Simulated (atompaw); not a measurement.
## How hard is this manganese (Mn) PAW (atompaw) potential?

Mn, PAW, made with atompaw 4.2.0.5 (PBEsol, scalar-relativistic). Core [Ar], reference 3d5 4s2 4p0. Waves: 4s (bound): rc 3.00 bohr; 4s channel at 2.9 Ry: rc 3.00 bohr; 4p (bound, empty): rc 2.60 bohr; 4p channel at 0.5 Ry: rc 3.00 bohr; 3d (bound): rc 1.60 bohr; 3d channel at 0.8 Ry: rc 1.60 bohr. Local part: bessel scheme, radius 3.00 bohr. Core correction: smooth core density matched at 1.90 bohr. Augmentation charge: sinc compensation charge, radius 2.40 bohr; PAW radius 3.00 bohr; waves and projectors: custom rrkj gramschmidtortho.

The pseudo-atom Hamiltonian at the reference potential is diagonalised in spherical Bessel functions j_l(qr) that vanish at 20 bohr, with q² up to the cutoff. All-electron valence levels (Ry): 4s -0.3767, 4p -0.0990, 3d -0.4994.

Q: How do the lowest levels (Ry) of each channel move with the cutoff, and are there ghosts?

A:

| cutoff (Ry) | s #1 | p #1 | p #2 | d #1 | f #1 | f #2 | Σ f·Δε (mRy) |
| --- | --- | --- | --- | --- | --- | --- | --- |
| 8 | -0.3767 | -0.0990 | 0.0469 | 0.0507 | 0.1103 | 0.2346 | 2750.5 |
| 12 | -0.3767 | -0.0990 | 0.0469 | -0.0184 | 0.1103 | 0.2346 | 2405.1 |
| 15 | -0.3767 | -0.0990 | 0.0469 | -0.1204 | 0.1103 | 0.2346 | 1895.0 |
| 21 | -0.3767 | -0.0990 | 0.0469 | -0.3632 | 0.1103 | 0.2346 | 680.9 |
| 25 | -0.3767 | -0.0990 | 0.0469 | -0.4234 | 0.1103 | 0.2346 | 379.9 |
| 35 | -0.3767 | -0.0990 | 0.0469 | -0.4938 | 0.1103 | 0.2346 | 28.0 |
| 45 | -0.3767 | -0.0990 | 0.0469 | -0.4987 | 0.1103 | 0.2346 | 3.4 |
| 50 | -0.3767 | -0.0990 | 0.0469 | -0.4987 | 0.1103 | 0.2346 | 3.2 |
| 60 | -0.3767 | -0.0990 | 0.0469 | -0.4991 | 0.1103 | 0.2346 | 1.4 |
| 70 | -0.3767 | -0.0990 | 0.0469 | -0.4993 | 0.1103 | 0.2346 | 0.4 |
| 90 | -0.3767 | -0.0990 | 0.0469 | -0.4993 | 0.1103 | 0.2346 | 0.2 |
| 400 | -0.3767 | -0.0990 | 0.0469 | -0.4994 | 0.1103 | 0.2346 | 0.0 |

Result: no extra level below or beside the all-electron valence levels (s, p, d, f tested); 10 mRy is reached at 40 Ry and 1 mRy at 70 Ry.

The atompaw run behind this needed 19 s (wall time) on one thread (processor not recorded).
